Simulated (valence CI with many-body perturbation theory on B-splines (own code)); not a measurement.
Md XCV: electric-dipole lines

Level of theory: relativistic CI+MBPT: five valence electrons over a frozen Dirac-Fock core [He], radial functions for each j: 11 s, 11 p, 10 d, 8 f, 5 g, 2 h, with the one-electron correlation potential Σ1, the two-electron term Σ2, the three-electron term Σ3, Breit, model QED; selected CI, second order for the rest, scaled by the run's own slope (own B-spline code, finite nucleus).

No measured spectrum was set against this ion. As an estimate, large intervals hold to a few tenths of a per cent, small ones and those within an open d or f shell to about a per cent. Among the levels kept, up to 7700 cm⁻¹ of a level comes from second order outside the variational space, and about a tenth of that is noise between levels of different J, which matters for small intervals.

Lines 201 to 250 of 600 in falling wavelength, among levels below 2186.8 Ry, chosen from the strongest by gf and those to the six lowest levels. Wavelengths and rates use the calculated energies. Electric multipoles are in the length gauge, E1 and E2 with the static RPA response of the core. Weak lines are less certain than strong ones. Lines between different terms over intervals too small for the method are left out, as are lines whose strength nearly cancels.

Levels are named by their leading jj configuration (3d3/2^4 stands for four electrons in 3d with j = 3/2), which in mixed levels can hold well under half, so a name can repeat and another be missing. Letters in brackets count levels of one name in rising energy.

| λ vac (Å) | Upper | Lower | A (s⁻¹) | S (a.u.) with core polarisation | S without |
| --- | --- | --- | --- | --- | --- |
| 5.934 | (2s 2p1/2^2 2p3/2 3p3/2) J=5/2 [a] | (2s 2p1/2^2 2p3/2 3s) J=5/2 | 2.15e+13 | 1.33e-02 | 1.33e-02 |
| 5.912 | (2s^2 2p1/2 2p3/2 3p3/2) J=3/2 [b] | (2s^2 2p1/2 2p3/2 3s) J=3/2 [a] | 1.62e+13 | 6.60e-03 | 6.60e-03 |
| 5.895 | (2s^2 2p1/2 2p3/2 3p3/2) J=5/2 [b] | (2s^2 2p1/2 2p3/2 3s) J=3/2 [a] | 9.03e+11 | 5.48e-04 | 5.48e-04 |
| 5.858 | (2s^2 2p1/2 2p3/2 3p3/2) J=1/2 [b] | (2s^2 2p1/2 2p3/2 3s) J=3/2 [b] | 3.46e+13 | 6.86e-03 | 6.86e-03 |
| 5.833 | (2s^2 2p1/2 2p3/2 3d5/2) J=5/2 [b] | (2s 2p1/2^2 2p3/2 3s) J=5/2 | 2.00e+12 | 1.18e-03 | 1.18e-03 |
| 5.825 | (2s^2 2p1/2 2p3/2 3p3/2) J=1/2 [b] | (2s^2 2p1/2 2p3/2 3s) J=1/2 | 1.24e+13 | 2.41e-03 | 2.41e-03 |
| 5.760 | (2s 2p1/2^2 2p3/2 3p3/2) J=5/2 [b] | (2s 2p1/2^2 2p3/2 3s) J=3/2 [a] | 4.68e+12 | 2.65e-03 | 2.65e-03 |
| 5.662 | (2s 2p1/2^2 2p3/2 3p3/2) J=1/2 [b] | (2s 2p1/2^2 2p3/2 3s) J=3/2 [a] | 7.32e+12 | 1.31e-03 | 1.31e-03 |
| 4.967 | (2s^2 2p1/2^2 5p1/2) J=1/2 | (2s^2 2p1/2^2 4d3/2) J=3/2 | 5.34e+13 | 6.46e-03 | 6.46e-03 |
| 4.948 | (2s^2 2p1/2^2 5s) J=1/2 | (2s^2 2p1/2 2p3/2 3p3/2) J=3/2 [a] | 3.71e+12 | 4.44e-04 | 4.44e-04 |
| 4.935 | (2s^2 2p1/2^2 5s) J=1/2 | (2s^2 2p1/2^2 4p3/2) J=3/2 | 9.70e+13 | 1.15e-02 | 1.15e-02 |
| 4.589 | (2s^2 2p1/2^2 5p3/2) J=3/2 | (2s^2 2p1/2^2 4d5/2) J=5/2 | 2.20e+13 | 4.20e-03 | 4.20e-03 |
| 4.577 | (2s^2 2p1/2^2 5d3/2) J=3/2 | (2s^2 2p1/2^2 4f5/2) J=5/2 | 7.28e+12 | 1.38e-03 | 1.38e-03 |
| 4.555 | (2s^2 2p1/2^2 5d5/2) J=5/2 | (2s^2 2p1/2^2 4f7/2) J=7/2 | 5.38e+12 | 1.51e-03 | 1.51e-03 |
| 4.467 | (2s^2 2p1/2^2 5g7/2) J=7/2 | (2s^2 2p1/2^2 4f7/2) J=7/2 | 1.21e+13 | 4.26e-03 | 4.26e-03 |
| 4.428 | (2s^2 2p1/2^2 5g9/2) J=9/2 | (2s^2 2p1/2^2 4f7/2) J=7/2 | 3.45e+14 | 1.48e-01 | 1.48e-01 |
| 4.380 | (2s^2 2p1/2^2 5f5/2) J=5/2 | (2s^2 2p1/2^2 4d5/2) J=5/2 | 1.33e+13 | 3.32e-03 | 3.32e-03 |
| 4.340 | (2s^2 2p1/2^2 5g7/2) J=7/2 | (2s^2 2p1/2^2 4f5/2) J=5/2 | 3.42e+14 | 1.10e-01 | 1.10e-01 |
| 4.317 | (2s^2 2p1/2^2 5f7/2) J=7/2 | (2s^2 2p1/2^2 4d5/2) J=5/2 | 1.95e+14 | 6.20e-02 | 6.20e-02 |
| 4.235 | (2s^2 2p1/2^2 5f7/2) J=7/2 | (2s^2 2p1/2 2p3/2 3d3/2) J=5/2 [b] | 1.42e+13 | 4.24e-03 | 4.24e-03 |
| 4.188 | (2s^2 2p1/2^2 5d3/2) J=3/2 | (2s^2 2p1/2^2 4p3/2) J=3/2 | 2.08e+13 | 3.02e-03 | 3.02e-03 |
| 4.112 | (2s^2 2p1/2^2 5f5/2) J=5/2 | (2s^2 2p1/2^2 4d3/2) J=3/2 | 1.98e+14 | 4.07e-02 | 4.07e-02 |
| 4.068 | (2s^2 2p1/2^2 5d5/2) J=5/2 | (2s^2 2p1/2 2p3/2 3p3/2) J=3/2 [a] | 4.03e+12 | 8.04e-04 | 8.04e-04 |
| 4.058 | (2s^2 2p1/2^2 5d5/2) J=5/2 | (2s^2 2p1/2^2 4p3/2) J=3/2 | 1.07e+14 | 2.12e-02 | 2.12e-02 |
| 3.768 | (2s^2 2p1/2^2 5s) J=1/2 | (2s^2 2p1/2^2 4p1/2) J=1/2 | 2.64e+13 | 1.39e-03 | 1.39e-03 |
| 3.653 | (2s^2 2p1/2^2 5p1/2) J=1/2 | (2s^2 2p1/2^2 4s) J=1/2 | 8.08e+13 | 3.88e-03 | 3.88e-03 |
| 3.316 | (2s^2 2p1/2^2 5d3/2) J=3/2 | (2s^2 2p1/2^2 4p1/2) J=1/2 | 5.78e+13 | 4.16e-03 | 4.16e-03 |
| 3.276 | (2s^2 2p1/2^2 5p3/2) J=3/2 | (2s^2 2p1/2^2 4s) J=1/2 | 1.95e+13 | 1.35e-03 | 1.35e-03 |
| 2.917 | (2s^2 2p1/2^2 6p1/2) J=1/2 | (2s^2 2p1/2^2 4d3/2) J=3/2 | 2.47e+13 | 6.05e-04 | 6.04e-04 |
| 2.896 | (2s^2 2p1/2^2 6s) J=1/2 | (2s^2 2p1/2^2 4p3/2) J=3/2 | 4.74e+13 | 1.13e-03 | 1.13e-03 |
| 2.891 | (2s^2 2p1/2^2 6p3/2) J=3/2 | (2s^2 2p1/2^2 4d5/2) J=5/2 | 1.08e+13 | 5.17e-04 | 5.17e-04 |
| 2.890 | (2s^2 2p1/2^2 6g7/2) J=7/2 | (2s^2 2p1/2^2 4f7/2) J=7/2 | 3.78e+12 | 3.60e-04 | 3.61e-04 |
| 2.881 | (2s^2 2p1/2^2 6g9/2) J=9/2 | (2s^2 2p1/2^2 4f7/2) J=7/2 | 1.12e+14 | 1.32e-02 | 1.32e-02 |
| 2.842 | (2s^2 2p1/2^2 6f5/2) J=5/2 | (2s^2 2p1/2^2 4d5/2) J=5/2 | 6.51e+12 | 4.43e-04 | 4.43e-04 |
| 2.836 | (2s^2 2p1/2^2 6g7/2) J=7/2 | (2s^2 2p1/2^2 4f5/2) J=5/2 | 1.12e+14 | 1.01e-02 | 1.01e-02 |
| 2.826 | (2s^2 2p1/2^2 6f7/2) J=7/2 | (2s^2 2p1/2^2 4d5/2) J=5/2 | 9.94e+13 | 8.86e-03 | 8.86e-03 |
| 2.791 | (2s^2 2p1/2^2 6f7/2) J=7/2 | (2s^2 2p1/2 2p3/2 3d3/2) J=5/2 [b] | 7.48e+12 | 6.42e-04 | 6.42e-04 |
| 2.733 | (2s^2 2p1/2^2 6d3/2) J=3/2 | (2s^2 2p1/2^2 4p3/2) J=3/2 | 1.20e+13 | 4.83e-04 | 4.83e-04 |
| 2.727 | (2s^2 2p1/2^2 6f5/2) J=5/2 | (2s^2 2p1/2^2 4d3/2) J=3/2 | 1.05e+14 | 6.30e-03 | 6.30e-03 |
| 2.700 | (2s^2 2p1/2^2 6d5/2) J=5/2 | (2s^2 2p1/2^2 4p3/2) J=3/2 | 6.65e+13 | 3.88e-03 | 3.88e-03 |
| 2.450 | (2s^2 2p1/2^2 6s) J=1/2 | (2s^2 2p1/2^2 4p1/2) J=1/2 | 1.44e+13 | 2.10e-04 | 2.10e-04 |
| 2.408 | (2s^2 2p1/2^2 6p1/2) J=1/2 | (2s^2 2p1/2^2 4s) J=1/2 | 4.85e+13 | 6.68e-04 | 6.68e-04 |
| 2.333 | (2s^2 2p1/2^2 6d3/2) J=3/2 | (2s^2 2p1/2^2 4p1/2) J=1/2 | 4.41e+13 | 1.10e-03 | 1.10e-03 |
| 2.308 | (2s^2 2p1/2^2 6p3/2) J=3/2 | (2s^2 2p1/2^2 4s) J=1/2 | 1.61e+13 | 3.90e-04 | 3.90e-04 |
| 2.271 | (2s^2 2p1/2^2 4p1/2) J=1/2 | (2s^2 2p1/2^2 3d3/2) J=3/2 | 1.17e+14 | 1.35e-03 | 1.35e-03 |
| 2.246 | (2s^2 2p1/2^2 4s) J=1/2 | (2s^2 2p1/2^2 3p3/2) J=3/2 | 3.18e+14 | 3.56e-03 | 3.56e-03 |
| 2.163 | (2s^2 2p3/2^3) J=3/2 | (2s 2p1/2^2 2p3/2^2) J=1/2 | 4.21e+11 | 8.41e-06 | 8.42e-06 |
| 2.133 | (2s^2 2p1/2^2 4p3/2) J=3/2 | (2s^2 2p1/2^2 3d5/2) J=5/2 | 4.57e+13 | 8.75e-04 | 8.75e-04 |
| 2.101 | (2s^2 2p3/2^3) J=3/2 | (2s 2p1/2^2 2p3/2^2) J=5/2 | 4.70e+11 | 8.61e-06 | 8.62e-06 |
| 2.044 | (2s^2 2p1/2^2 4f5/2) J=5/2 | (2s^2 2p1/2^2 3d5/2) J=5/2 | 7.12e+13 | 1.80e-03 | 1.80e-03 |

A run of the calculation behind this took 2 min of wall time on one thread of Arm Neoverse V1. The host was shared with other jobs, which can slow a run.
